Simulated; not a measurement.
(H2Al-mu-OMe)2 (C2H10Al2O2). The state is a triplet with charge 0. Geometry PBE-D4/def2-SVP, that of the neutral singlet; atoms count from 1.

| atom | x (Å) | y (Å) | z (Å) |
| --- | --- | --- | --- |
| Al1 | 0.1706 | 1.3435 | -0.4746 |
| H2 | 1.5961 | 1.7855 | -1.0553 |
| H3 | -1.0697 | 2.3543 | -0.4075 |
| O4 | 0.2207 | 0.3754 | 1.1404 |
| C5 | -0.0252 | 0.8690 | 2.4565 |
| Al6 | -0.1721 | -1.3421 | 0.4740 |
| H7 | -1.5986 | -1.7816 | 1.0542 |
| H8 | 1.0680 | -2.3531 | 0.4067 |
| O9 | -0.2208 | -0.3742 | -1.1411 |
| C10 | 0.0262 | -0.8710 | -2.4558 |
| H11 | -0.4303 | 1.9015 | 2.4094 |
| H12 | 0.9143 | 0.8787 | 3.0477 |
| H13 | -0.7706 | 0.2293 | 2.9745 |
| H14 | -0.9270 | -0.9763 | -3.0149 |
| H15 | 0.5252 | -1.8616 | -2.4049 |
| H16 | 0.6930 | -0.1771 | -3.0094 |

At PBE0-D4/def2-TZVP a singlet of charge 0 lies 5.82 eV below the triplet at the same geometry.

(1) Estimate the Mulliken populations from the PBE0/def2-TZVP orbitals of the program.

(2) Where does the spin sit?

(3) And the Mayer bond orders between heavy atoms (over 0.3)?

Results:

(1) 
```csv
atom,charge (e),spin (α − β)
Al1,-0.22,1.04
H2,0.06,0.29
H3,0.06,0.29
O4,-0.24,0.07
C5,-0.12,-0.10
Al6,0.24,0.17
H7,-0.09,0.05
H8,-0.09,0.05
O9,-0.24,0.07
C10,-0.12,-0.10
H11,0.12,0.04
H12,0.13,0.02
H13,0.13,0.02
H14,0.13,0.02
H15,0.13,0.02
H16,0.12,0.04
```
Mulliken values depend strongly on the basis.

(2) Summed by element: Al 1.21, H 0.85, O 0.15, C -0.21, of 2 unpaired in all. Largest on single atoms: Al1 1.04, H3 0.29, H2 0.29.

(3) Al1–O4 0.69 (1.88 Å); Al1–Al6 0.31 (2.87 Å); Al1–O9 0.69 (1.88 Å); O4–C5 0.92 (1.43 Å); O4–Al6 0.68 (1.88 Å); Al6–O9 0.68 (1.88 Å); O9–C10 0.92 (1.43 Å).
